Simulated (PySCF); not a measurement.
## Finite-field polarisability of K⁺ (potassium, charge +1)

[Ar], closed-shell 1S. All numbers are calculated (PySCF 2.14, the non-relativistic Hamiltonian (point nucleus), in dyall-acv3z (25s18p7d3f, 135 functions)). Frozen: [Ne]. Energy changes in a uniform field (μhartree):

```
axis  F (au)        HF       MP2      CCSD   CCSD(T)
   x  0.0061  -101.246  -102.680  -102.425  -102.690
   x  0.0122  -405.035  -410.779  -409.756  -410.818
```

(1) Derive α along x at CCSD(T) from the two fields.

(2) And the mean polarisability at each level?

Answers

(1) With ΔE = −αF²/2 − γF⁴/24, α = −(16 ΔE(F) − ΔE(2F))/(6F²) = 5.519 bohr³.

(2) HF 5.442, MP2 5.519, CCSD 5.505, CCSD(T) 5.519 bohr³.

The PySCF run behind this took 77 s on one thread of Arm Neoverse V1. The host was shared with other jobs. Work shared with other runs, such as the integrals, isn't counted.
